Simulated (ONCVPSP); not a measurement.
# zinc: ONCV pseudisation with PBEsol, fully relativistic reference atom.

```json
{"Element": "Zn", "Generator": "ONCVPSP 4.0.1", "Type": "optimised norm-conserving Vanderbilt (ONCV)", "Functional": "PBEsol", "Relativity": "fully relativistic", "Frozen core": "[Ne] 3s2", "Valence charge": "18", "Reference configuration": "3p6 3d10 4s1.5 4p0.5", "Partial waves": "4s: rc 2.30 bohr, ncon 4, nbas 8, qcut 2.4 1/bohr, 2 projectors, debl 3.1 Ha; 3p+4p: rc 1.00 bohr, ncon 3, nbas 6, qcut 15.5 1/bohr, 2 projectors; 3d: rc 1.15 bohr, ncon 4, nbas 9, qcut 13.2 1/bohr, 3 projectors, debl 3.1 Ha", "Local potential": "polynomial inside 0.90 bohr (lpopt 5, dvloc0 4 Ha)", "Core correction": "none"}
```

Open shells are filled in proportion to 2j + 1.

All-electron outer shells of the reference configuration (PBEsol, scalar-relativistic, ld1.x):

```tsv
shell	level (eV)	outermost node (bohr)	outermost maximum (bohr)
2p	-1004.59	–	0.15
3s	-130.11	0.28	0.59
3p	-84.44	0.25	0.59
3d	-11.33	–	0.57
4s	-6.76	0.85	2.06
4p	-1.63	0.92	2.96
```

Calculated quality:

- Cutoffs needed: 72 Ha and 80 Ha (the cutoffs (Ha) at which the residual kinetic energy of the hardest occupied pseudo-wave falls to 1 and 0.1 mHa per electron)
- Ghost test: no bound ghost flagged; GHOST(+) flagged for s at 23.5 eV
- Configuration tests: 2 of 4 tests not solved or not reliable

Generation and tests took about 6.3 s on one core of a shared server CPU.
